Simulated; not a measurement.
Reactions of CH10Si3 (`C[SiH]([SiH3])[SiH3]`).

Computed with an electronic-structure code on PBE0-D4/def2-TZVP structures; ΔE is electronic, products minus reactants. CCSD(T)/CBS adds triple-zeta CCSD(T) − MP2 to the extrapolated MP2 energy (def2 sets, frozen cores). This one scheme is used for every species. Triplets are unrestricted, without spin–orbit coupling. def2 core potentials past Kr. For I outer-core shells are correlated without core-valence functions, which leaves a few kJ/mol of doubt a bond. Each species was taken in one conformer, which may not be the lowest.

Question: Order these by ΔE at CCSD(T)/CBS, lowest first. (An estimate is asked.)
A. `C[SiH]([SiH3])[SiH3]` + `O[Si]1(Cl)CO1` → `CO[Si]1(Cl)CO1` + `[SiH3][SiH2][SiH3]`
B. `C[SiH]([SiH3])[SiH3]` → `[SiH3][SiH3]` + `C[SiH]`
C. `C[SiH]([SiH3])[SiH3]` + `C=C` → `C=C[SiH]([SiH3])[SiH3]` + CH₄
D. `C[SiH]([SiH3])[SiH3]` + `C=N` → `C=N[SiH](C)[SiH3]` + SiH₄
E. `C[SiH]([SiH3])[SiH3]` + `C=O` → `O=C[SiH]([SiH3])[SiH3]` + CH₄
F. `C[SiH]([SiH3])[SiH3]` → `[CH2]` (triplet) + `[SiH3][SiH2][SiH3]`
G. `C[SiH]([SiH3])[SiH3]` + HI → `C[SiH]([SiH3])I` + SiH₄

Answer: G (-0.98 eV), D (-0.30 eV), C (-0.10 eV), E (+0.04 eV), A (+0.96 eV), B (+2.47 eV), F (+4.89 eV).

Largest T1 diagnostic: 0.016, for `O=C[SiH]([SiH3])[SiH3]`.

Wall times of runs on species here: PBE0-D4/def2-TZVP vibrational analysis (12 runs), 1.7 s to 3.7 min each. They ran on 2 to 4 threads of various AMD EPYC, Arm Neoverse and Intel Xeon processors (where recorded). Some shared hosts; development build.
